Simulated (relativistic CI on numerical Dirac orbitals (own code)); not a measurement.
**One change at a time: Th58+**

Base calculation: Dirac-Coulomb-Breit CI, separate exchange-only KLI orbitals for each configuration, model QED (radiative potential, 1s self-energy scaled to tabulated hydrogen-like ionisation energies), unscaled Slater integrals.

Configuration list (outside the closed core [Ar] 3d10): 4s2.4p2, 4s.4p3, 4s2.4p.4d, 4p4, 4s2.4d2, 4s2.4p.4f, 4s.4p2.4d, 4s2.4f2, 4s.4p2.4f, 4p2.4d2, 4s2.4d.4f, 4p3.4d, 4s.4p.4d2, 4p2.4f2, 4p3.4f, 4s.4p.4d.4f. Levels of other configurations are missing.

The lowest level and the first level of each name with at least 55 % of one term (blank where a level has no safe partner in the second run):

| Level | Base (eV) | Shift (eV) |
| --- | --- | --- |
| 4s2.4p2 3P_0 | 0.000 | 0.000 |
| 4s2.4p2 3P_1 | 270.118 | 0.000 |
| 4s2.4p2 1D_2 | 275.842 | 0.000 |
| 4s2.4p.4d 3F°_2 | 481.053 | +0.184 |
| 4s2.4p2 3P_2 | 550.391 | +0.001 |
| 4s2.4p2 1S_0 | 562.791 | +0.002 |
| 4s.4p3 3D°_3 | 687.680 | +0.069 |
| 4s.4p3 3P°_0 | 695.412 | +0.072 |
| 4s.4p3 1D°_2 | 708.240 | +0.076 |
| 4s2.4p.4d 3P°_0 | 776.341 | +0.180 |
| 4s2.4p.4f 3G_3 | 778.709 | -0.103 |
| 4s2.4p.4d 3F°_4 | 815.930 | +0.185 |
| 4s2.4p.4d 3D°_3 | 840.267 | +0.184 |
| 4s2.4p.4d 1P°_1 | 844.469 | +0.183 |
| 4p4 3P_2 | 847.578 | +0.139 |
| 4s.4p2.4d 5D_0 | 880.731 | +0.245 |
| 4s.4p2.4d 3P_0 | 937.547 | +0.255 |
| 4s.4p2.4d 3G_5 | 949.785 | +0.247 |

At this charge energies of transitions that change n are usually good to better than 1 %, and those within a shell (Δn = 0) to a few per cent.

Q: One thing was changed in a second run, which moved the levels as shown. Which?
A. Breit term removed
B. configuration mixing switched off
C. QED terms removed
D. P86 correlation estimate

A: D. P86 correlation estimate. A correlation estimate moves all levels of a configuration together before mixing; mixed levels move by a weighted share.

LS names give the leading component of a level, which can be under half, so a name can repeat, a term be missing and a line seem to break the LS rules.

Cost: two timed runs behind this needed 1.5 s of wall time each, on one thread (processor not recorded).
